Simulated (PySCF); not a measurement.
**A survey of ²⁹Si NMR shifts**

PySCF 2.14 calculation with geometry: GFN2-xTB and PBE0/pcSseg-1 with gauge-including orbitals; averaged over atoms made equivalent by symmetry, fast rotation or ring inversion, a single conformation, gas phase, non-relativistic.

Shieldings were converted by a linear fit to measured shifts: ²⁹Si: δ = 279.94 − 0.822σ (rms 8.9 ppm, 72 shifts, 25.8 ppm with the 6 outliers that the fit left out vs TMS, solution or neat liquid). A few per cent of atoms miss by over 2 rms, more outside the fitted compound classes.

Question: Give the ²⁹Si shifts of `C=C[C@@H](C)[SiH2]O`, `O=Cc1ncnnc1O[SiH3]`, `C=CC[SiH2]OC`.

Answer: 
```csv
compound,environment,δ (ppm)
C=C[C@@H](C)[SiH2]O,"silicon bonded to C, O, 2 H",-28.0
O=Cc1ncnnc1O[SiH3],"silicon bonded to O, 3 H",-35.9
C=CC[SiH2]OC,"silicon bonded to C, O, 2 H",-17.5
```

Question: Order these by ²⁹Si shift, lowest first.
A. C=C[C@@H]1[SiH2]C[C@H]1C(=C)C
B. C=CCC[SiH2]O
C. CO[SiH]1CCC1
D. C[C@@H]1C[SiH2][C@H](OC(F)F)C1

Answer: A (-36.8 ppm, silicon bonded to 2 C, 2 H, in a 4-membered ring), D (-28.8 ppm, silicon bonded to 2 C, 2 H, in a 5-membered ring), B (-18.5 ppm, silicon bonded to C, O, 2 H), C (-5.1 ppm, silicon bonded to 2 C, O, H, in a 4-membered ring).

Timing: 7 timed runs behind this (PBE0/pcSseg-1 NMR shielding; inputs of 15 to 23 atoms) needed 8.7 s to 5.2 min of wall time each (median 31 s), on one thread of various AMD EPYC, Arm Neoverse and Intel Xeon processors. The hosts were shared, so the times are rough.
